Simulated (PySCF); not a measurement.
Cartesian coordinates in Å; atom numbers follow the order of the lines, from 1:
```xyz
18

Cl    5.4989    1.3659    0.9043
B     4.9007    0.2166   -0.2704
Cl    6.0622   -0.7479   -1.1527
C     3.3605    0.0358   -0.5241
C     2.4784    1.2333   -0.1815
C     0.9993    0.9832   -0.4560
C     0.4259   -0.1914    0.3300
C     1.1476   -1.4983    0.0454
S     2.9103   -1.4392    0.4757
H     3.2242   -0.2516   -1.5828
H     2.8187    2.1066   -0.7643
H     2.6262    1.4892    0.8806
H     0.4273    1.8952   -0.2218
H     0.8562    0.8005   -1.5369
H     0.4851    0.0201    1.4110
H    -0.6431   -0.3146    0.0853
H     1.0515   -1.7812   -1.0171
H     0.7366   -2.3249    0.6449
```

[PySCF: KT2/pcSseg-1 with gauge-including orbitals; geometry: PBE0-D3(BJ)/def2-SVP; a single conformation; relativity neglected; one averaged value for each set of equivalent atoms; no solvent]

Scale: ¹³C (σref 183.22), ¹H (σref 31.18) against TMS; ³⁵Cl (σref 942.74) against HCl; ¹¹B (σref 99.90) against BF3·OEt2; CS2 for ³³S (σref 518.69) (reference shieldings calculated alike).

```tsv
atoms	nucleus	count	δ (ppm)
H16	¹H	1	1.83
C7	¹³C	1	?
H13	¹H	1	1.80
Cl1/Cl3	³⁵Cl	2	?
B2	¹¹B	1	56.0
H17	¹H	1	2.89
H12	¹H	1	1.78
C8	¹³C	1	38.5
H10	¹H	1	?
H14	¹H	1	1.21
S9	³³S	1	59
H15	¹H	1	?
C4	¹³C	1	46.4
C6	¹³C	1	29.6
C5	¹³C	1	33.3
H11	¹H	1	1.80
H18	¹H	1	?
```

Fill in the missing shifts.

## Answers


- C7: 31.0 ppm, sp3 CH2 in a ring; aliphatic region, no heteroatom directly attached
- H10: 2.86 ppm, hydrogen on an sp3 CH bonded to B and S
- H18: 2.55 ppm, hydrogen on an sp3 CH2 bonded to S
- H15: 1.57 ppm, hydrogen on an sp3 CH2 in a ring
- Cl1/Cl3: 290 ppm, chlorine bonded to B

A carbon bonded to boron is broadened by the quadrupolar boron nucleus and is often missing from a measured spectrum. Shifts are as computed. Against solution values, carbons near 30 ppm lie about +2 ppm off and those near 130 ppm about -5 ppm. Of 1309 compounds with measured shifts, 239 miss one by over three times the rms of a fit or turn the order of signals round; such compounds aren't used in these exercises.

Timing: the KT2/pcSseg-1 NMR shielding run behind this (18 atoms in its input) needed 57 s of wall time on one thread of Arm Neoverse V1, with a peak memory of 0.81 GiB. The host was shared with other jobs, which can slow a run.
